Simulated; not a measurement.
Reactions of CH8Si2Te (`[SiH3]C[SiH2][TeH]`).

Computed with an electronic-structure code on PBE0-D4/def2-TZVP structures; ΔE is electronic, products minus reactants. CCSD(T)/CBS is the MP2 limit (def2-TZVPP, def2-QZVPP) plus CCSD(T) − MP2 in def2-TZVPP, frozen cores. This one scheme is used for every species. def2 core potentials past Kr. For In, Se, Te outer-core shells are correlated without core-valence functions, which leaves a few kJ/mol of doubt a bond. Scalar relativity is left out up to krypton. One conformer a species, not always the lowest.

Problem. Order these by ΔE at CCSD(T)/CBS, lowest first. (Best estimate.)
A. `[SiH3]C[SiH2][TeH]` + `C[SiH2]N` → `C[SiH2]N[SiH3]` + `C[SiH2][TeH]`
B. `[SiH3]C[SiH2][TeH]` + `BB(N)O` → `B[SiH2]C[SiH3]` + `NB(O)[TeH]`
C. `[SiH3]C[SiH2][TeH]` + `[CH3][In]([F])[SeH]` → `[CH3][In]([F])[TeH]` + `[SiH3]C[SiH2][SeH]`
D. `[SiH3]C[SiH2][TeH]` + `O[SiH2]F` → `F[SiH2]OC[SiH3]` + `[SiH3][TeH]`
E. `[SiH3]C[SiH2][TeH]` + CH₃OH → `CO[SiH2]C[SiH3]` + H₂Te
F. `[SiH3]C[SiH2][TeH]` → `C[Te][SiH2][SiH3]`

Solution. A (-52.4 kJ/mol), E (-28.2 kJ/mol), C (-16.4 kJ/mol), B (+25.0 kJ/mol), F (+33.7 kJ/mol), D (+126.2 kJ/mol).

Largest T1 diagnostic: 0.014, for `[CH3][In]([F])[TeH]`.

Wall-clock times of runs on species here: CCSD(T)/def2-TZVPP single point (17 runs), 0.75 s to 7.2 min each. They ran on 2 to 4 threads of various AMD EPYC, Arm Neoverse and Intel Xeon processors (where recorded), plus one NVIDIA H100 GPU for one of the runs. Some shared hosts and GPUs; development build.
